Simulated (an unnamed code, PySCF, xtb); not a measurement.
Dimer: H3NSe (SMILES N[SeH]) (first 5 atoms) with HF (SMILES F); geometry from B3LYP-D3(BJ)/def2-TZVP.
(charge 0, multiplicity 1):
```xyz
7

N     -1.0014     0.6000     0.7596
Se    -0.2006    -0.9469     0.0494
H     -0.8263     1.3977     0.1597
H     -2.0012     0.4682     0.8594
H     -0.9287    -0.9973    -1.2400
F      0.0790     1.0336     3.1501
H     -0.3181     0.8896     2.2919
```

Counterpoise-corrected where a basis set is named; no monomer relaxation. Rows marked so take none.

Correlated levels freeze the cores. Filled d and f shells under p-block atoms count as core. CBS(a, b) extrapolates the correlation energy as X⁻³ and adds the Hartree–Fock energy of set b. Rows in 3-21G, 6-31G* carry no dispersion term and start afresh at each structure (6-31G* with six Cartesian d functions); the Pople sets are all-electron and without relativity. MP2/6-31G* freezes PySCF's default core, which leaves 3d correlated.

The values were computed with the unnamed code; PySCF for 3-21G rows, 6-31G* rows, the dispersion terms; xtb for the GFN methods. Each number belongs to the level named beside it.

```tsv
level	interaction energy (meV)
GFN-FF	-378.5
HF/3-21G (no counterpoise)	-672.6
PBE-D4/def2-TZVPPD	-528.7
r2SCAN/def2-TZVPPD	-511.2
MP2/6-31G*	-393.0
MP2/CBS(aug-cc-pVTZ, aug-cc-pVQZ)	-485.5
SCS-MP2/aug-cc-pVDZ	-397.0
CCSD(T)/aug-cc-pVDZ	-417.1
MP2/CBS(aug-cc-pVTZ, aug-cc-pVQZ) + ΔCCSD(T)/aug-cc-pVTZ	___
```

Q: Fill in the missing entries.

A: 
- MP2/CBS(aug-cc-pVTZ, aug-cc-pVQZ) + ΔCCSD(T)/aug-cc-pVTZ, interaction energy (meV): -475.8
